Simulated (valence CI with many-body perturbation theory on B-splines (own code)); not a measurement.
## E1 line list for Bh¹⁰⁰⁺

Method: valence CI with perturbative core correlation (CI+MBPT): five valence electrons over a frozen Dirac-Fock core [He], a basis of 9 s, 9 p, 8 d, 6 f, 3 g, 1 h functions for each j, with the one-electron correlation potential Σ1, the two-electron term Σ2, the three-electron term Σ3, Breit, model QED; selected CI, second order for the rest (own B-spline code, finite nucleus).

The last digits are not significant, and no measured levels were compared; by estimate large intervals hold to a few tenths of a per cent, small ones and those within an open d or f shell to about a per cent. Among the levels kept, up to 1500 cm⁻¹ of a level comes from second order outside the variational space, and about a tenth of that is noise between levels of different J, which matters for small intervals.

Lines 1 to 50 of 264 in falling wavelength, among levels below 30240 eV, chosen from the strongest by gf and those to the six lowest levels. Wavelengths and rates use the calculated energies. Electric multipoles are in the length gauge, E1 and E2 with the static RPA response of the core. Weak lines are less certain than strong ones. Lines between different terms over intervals too small for the method are left out, as are lines whose strength nearly cancels. The highest levels of a list are the least certain.

Levels are named by their leading jj configuration (3d3/2^4 stands for four electrons in 3d with j = 3/2), which in mixed levels can hold well under half, so a name can repeat and another be missing. Letters in brackets count levels of one name in rising energy.

| λ vac (nm) | Upper | Lower | A (s⁻¹) | S (a.u.) |
| --- | --- | --- | --- | --- |
| 9.974 | (2s^2 2p1/2^2 4f7/2) J=7/2 | (2s^2 2p1/2^2 4d5/2) J=5/2 | 2.11e+10 | 8.26e-02 |
| 4.916 | (2s^2 2p1/2^2 4f5/2) J=5/2 | (2s^2 2p1/2^2 4d3/2) J=3/2 | 1.63e+11 | 5.73e-02 |
| 4.366 | (2s^2 2p1/2^2 4d5/2) J=5/2 | (2s^2 2p1/2^2 4p3/2) J=3/2 | 3.88e+11 | 9.56e-02 |
| 2.048 | (2s 2p1/2^2 2p3/2^2) J=5/2 | (2s^2 2p1/2 2p3/2^2) J=5/2 | 4.48e+10 | 1.14e-03 |
| 2.000 | (2s 2p1/2^2 2p3/2^2) J=5/2 | (2s^2 2p1/2 2p3/2^2) J=3/2 | 5.67e+10 | 1.34e-03 |
| 1.914 | (2s^2 2p1/2 2p3/2 3d5/2) J=3/2 [b] | (2s^2 2p1/2 2p3/2 3p3/2) J=1/2 [b] | 3.34e+11 | 4.62e-03 |
| 1.904 | (2s^2 2p1/2 2p3/2 3d5/2) J=5/2 [a] | (2s^2 2p1/2 2p3/2 3p3/2) J=5/2 [b] | 2.52e+11 | 5.16e-03 |
| 1.871 | (2s 2p1/2^2 2p3/2 3p3/2) J=5/2 [b] | (2s^2 2p1/2 2p3/2 3p3/2) J=3/2 [b] | 2.57e+11 | 4.98e-03 |
| 1.835 | (2s^2 2p1/2 2p3/2 3d5/2) J=7/2 [b] | (2s^2 2p1/2 2p3/2 3p3/2) J=5/2 [b] | 9.63e+11 | 2.35e-02 |
| 1.827 | (2s^2 2p1/2^2 3d5/2) J=5/2 | (2s^2 2p1/2^2 3p3/2) J=3/2 | 1.23e+12 | 2.22e-02 |
| 1.810 | (2s^2 2p1/2 2p3/2 3d5/2) J=5/2 [b] | (2s^2 2p1/2 2p3/2 3p3/2) J=3/2 [b] | 6.30e+11 | 1.11e-02 |
| 1.806 | (2s^2 2p1/2 2p3/2 3d5/2) J=7/2 [a] | (2s^2 2p1/2 2p3/2 3p3/2) J=5/2 [a] | 1.30e+12 | 3.02e-02 |
| 1.802 | (2s 2p1/2^2 2p3/2^2) J=1/2 | (2s^2 2p1/2 2p3/2^2) J=1/2 | 1.43e+11 | 8.26e-04 |
| 1.802 | (2s^2 2p1/2 2p3/2 3d5/2) J=9/2 | (2s^2 2p1/2 2p3/2 3p3/2) J=7/2 | 1.27e+12 | 3.67e-02 |
| 1.764 | (2s^2 2p1/2 2p3/2 3d5/2) J=3/2 [a] | (2s^2 2p1/2 2p3/2 3p3/2) J=1/2 [a] | 7.12e+11 | 7.72e-03 |
| 1.764 | (2s^2 2p1/2 2p3/2 3d5/2) J=5/2 [a] | (2s^2 2p1/2 2p3/2 3p3/2) J=3/2 [a] | 8.79e+11 | 1.43e-02 |
| 1.705 | (2s^2 2p1/2 2p3/2 3d5/2) J=7/2 [b] | (2s^2 2p1/2 2p3/2 3p3/2) J=7/2 | 3.03e+11 | 5.92e-03 |
| 1.558 | (2s 2p1/2^2 2p3/2^2) J=3/2 | (2s^2 2p1/2 2p3/2^2) J=5/2 | 1.76e+11 | 1.31e-03 |
| 1.530 | (2s 2p1/2^2 2p3/2^2) J=3/2 | (2s^2 2p1/2 2p3/2^2) J=3/2 | 4.78e+10 | 3.38e-04 |
| 1.118 | (2s^2 2p1/2^2 4d3/2) J=3/2 | (2s^2 2p1/2^2 4p1/2) J=1/2 | 1.74e+13 | 4.82e-02 |
| 1.099 | (2s^2 2p1/2^2 4p3/2) J=3/2 | (2s^2 2p1/2^2 4s) J=1/2 | 2.06e+13 | 5.39e-02 |
| 0.4790 | (2s 2p1/2^2 2p3/2 3p3/2) J=5/2 [a] | (2s 2p1/2^2 2p3/2 3s) J=3/2 [b] | 4.39e+12 | 1.43e-03 |
| 0.4710 | (2s^2 2p1/2 2p3/2 3d3/2) J=5/2 [b] | (2s^2 2p1/2 2p3/2 3p1/2) J=3/2 [b] | 3.39e+13 | 1.05e-02 |
| 0.4699 | (2s^2 2p1/2 2p3/2 3d3/2) J=3/2 [b] | (2s^2 2p1/2 2p3/2 3p1/2) J=3/2 [b] | 3.17e+13 | 6.49e-03 |
| 0.4666 | (2s^2 2p1/2 2p3/2 3d3/2) J=1/2 [b] | (2s^2 2p1/2 2p3/2 3p1/2) J=3/2 [b] | 3.71e+13 | 3.72e-03 |
| 0.4612 | (2s 2p1/2^2 2p3/2 3d3/2) J=5/2 [a] | (2s 2p1/2^2 2p3/2 3p1/2) J=3/2 [a] | 2.70e+13 | 7.85e-03 |
| 0.4601 | (2s 2p1/2^2 2p3/2 3d3/2) J=5/2 [a] | (2s 2p1/2^2 2p3/2 3p1/2) J=5/2 | 3.10e+13 | 8.95e-03 |
| 0.4600 | (2s^2 2p1/2^2 3d3/2) J=3/2 | (2s^2 2p1/2^2 3p1/2) J=1/2 | 5.81e+13 | 1.12e-02 |
| 0.4599 | (2s 2p1/2^2 2p3/2 3d3/2) J=3/2 [b] | (2s 2p1/2^2 2p3/2 3p1/2) J=3/2 [b] | 2.54e+13 | 4.88e-03 |
| 0.4599 | (2s 2p1/2^2 2p3/2 3d3/2) J=3/2 [b] | (2s 2p1/2^2 2p3/2 3p1/2) J=1/2 | 3.23e+13 | 6.20e-03 |
| 0.4598 | (2s 2p1/2^2 2p3/2 3p3/2) J=3/2 [a] | (2s 2p1/2^2 2p3/2 3s) J=3/2 [a] | 6.15e+13 | 1.18e-02 |
| 0.4595 | (2s 2p1/2^2 2p3/2 3p3/2) J=5/2 [b] | (2s 2p1/2^2 2p3/2 3s) J=3/2 [b] | 4.45e+13 | 1.28e-02 |
| 0.4593 | (2s 2p1/2^2 2p3/2 3d3/2) J=5/2 [b] | (2s 2p1/2^2 2p3/2 3p1/2) J=3/2 [b] | 5.88e+13 | 1.69e-02 |
| 0.4591 | (2s 2p1/2^2 2p3/2 3d3/2) J=3/2 [a] | (2s 2p1/2^2 2p3/2 3p1/2) J=3/2 [a] | 4.67e+13 | 8.92e-03 |
| 0.4588 | (2s^2 2p1/2 2p3/2 3d3/2) J=5/2 [a] | (2s^2 2p1/2 2p3/2 3p1/2) J=5/2 | 1.51e+13 | 4.31e-03 |
| 0.4586 | (2s 2p1/2^2 2p3/2 3d3/2) J=7/2 | (2s 2p1/2^2 2p3/2 3p1/2) J=5/2 | 5.84e+13 | 2.22e-02 |
| 0.4581 | (2s 2p1/2^2 2p3/2 3d3/2) J=3/2 [a] | (2s 2p1/2^2 2p3/2 3p1/2) J=5/2 | 1.21e+13 | 2.30e-03 |
| 0.4579 | (2s^2 2p1/2 2p3/2 3p3/2) J=1/2 [a] | (2s^2 2p1/2 2p3/2 3s) J=3/2 [b] | 2.02e+13 | 1.92e-03 |
| 0.4578 | (2s^2 2p1/2 2p3/2 3d3/2) J=5/2 [a] | (2s^2 2p1/2 2p3/2 3p1/2) J=3/2 [a] | 4.34e+13 | 1.23e-02 |
| 0.4574 | (2s^2 2p1/2 2p3/2 3p3/2) J=3/2 [a] | (2s^2 2p1/2 2p3/2 3s) J=3/2 [b] | 4.84e+13 | 9.14e-03 |
| 0.4571 | (2s^2 2p1/2 2p3/2 3d3/2) J=3/2 [a] | (2s^2 2p1/2 2p3/2 3p1/2) J=3/2 [a] | 2.08e+13 | 3.92e-03 |
| 0.4568 | (2s 2p1/2^2 2p3/2 3d3/2) J=1/2 [a] | (2s 2p1/2^2 2p3/2 3p1/2) J=3/2 [a] | 6.00e+13 | 5.64e-03 |
| 0.4566 | (2s^2 2p1/2 2p3/2 3d3/2) J=3/2 [a] | (2s^2 2p1/2 2p3/2 3p1/2) J=1/2 | 3.28e+13 | 6.16e-03 |
| 0.4565 | (2s^2 2p1/2 2p3/2 3d3/2) J=7/2 | (2s^2 2p1/2 2p3/2 3p1/2) J=5/2 | 5.91e+13 | 2.22e-02 |
| 0.4563 | (2s 2p1/2^2 2p3/2 3d3/2) J=1/2 [b] | (2s 2p1/2^2 2p3/2 3p1/2) J=1/2 | 5.26e+13 | 4.93e-03 |
| 0.4562 | (2s^2 2p1/2 2p3/2 3p3/2) J=1/2 [a] | (2s^2 2p1/2 2p3/2 3s) J=1/2 | 5.03e+13 | 4.71e-03 |
| 0.4557 | (2s^2 2p1/2 2p3/2 3d5/2) J=5/2 [b] | (2s 2p1/2^2 2p3/2 3s) J=3/2 [b] | 2.83e+13 | 7.94e-03 |
| 0.4557 | (2s^2 2p1/2 2p3/2 3p3/2) J=3/2 [a] | (2s^2 2p1/2 2p3/2 3s) J=1/2 | 1.69e+13 | 3.16e-03 |
| 0.4550 | (2s^2 2p1/2 2p3/2 3p3/2) J=3/2 [a] | (2s^2 2p1/2 2p3/2 3s) J=5/2 | 1.06e+13 | 1.98e-03 |
| 0.4549 | (2s^2 2p1/2 2p3/2 3p3/2) J=7/2 | (2s^2 2p1/2 2p3/2 3s) J=5/2 | 8.30e+13 | 3.08e-02 |

Timing: the calculation behind this took 4.7 min on one thread of Intel Xeon Platinum 8259CL (Skylake/Cascade Lake). The host was shared with other jobs, which can slow a run.
